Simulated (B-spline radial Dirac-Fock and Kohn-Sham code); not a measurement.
**Binding energies of Tc³⁺**

System: technetium as Tc³⁺, [Kr] 4d4, inside a Watson sphere of charge -3 and radius 3 Å (a model of the Madelung potential; inside it an electron's potential energy is raised by 14.4 eV); nuclear rms radius 4.4112 fm (A = 97).

Calculated with an atomic code on a B-spline grid, using Dirac-Fock ΔSCF + Breit + QED. Electron correlation is not included. Energies are counted from the vacuum level.

All terms are in eV, carry their sign (relaxation lowers the binding energy) and add up to the binding energy; ⟨r⟩ is the mean radius of the orbital in the initial state.

```
subshell  −ε (Koopmans)  relaxation   Breit  self-energy  vacuum polarisation  binding energy  ⟨r⟩ (bohr)
      1s        21191.8      -57.59  -39.15       -22.17                 2.61         21075.5       0.034
      2s         3115.3      -29.07   -3.34        -2.58                 0.28          3080.6       0.149
   2p1/2         2864.1      -32.04   -5.71         0.23                -0.01          2826.6       0.127
   2p3/2         2745.1      -31.24   -3.77        -0.01                -0.02          2710.1       0.132
      3s          590.1      -10.17   -0.42        -0.48                 0.05           579.1       0.413
   3p1/2          492.1      -10.43   -0.77         0.04                 0.00           481.0       0.407
   3p3/2          471.5      -10.12   -0.43         0.00                 0.00           461.0       0.417
   3d3/2          299.3      -11.17   -0.16         0.05                 0.00           288.0       0.396
   3d5/2          295.4      -11.04   -0.03         0.03                 0.00           284.4       0.399
      4s          105.9       -2.11   -0.06        -0.08                 0.01           103.7       1.059
   4p1/2          74.09       -1.85   -0.10         0.01                 0.00           72.16       1.145
   4p3/2          70.92       -1.74   -0.05         0.00                 0.00           69.13       1.171
      4d          27.13       -0.94    0.01         0.00                 0.00           26.21       1.519
```

For the deepest level, K (1s), the Breit terms make up -0.186 % of the binding energy, QED -0.093 % and orbital relaxation -0.273 %.
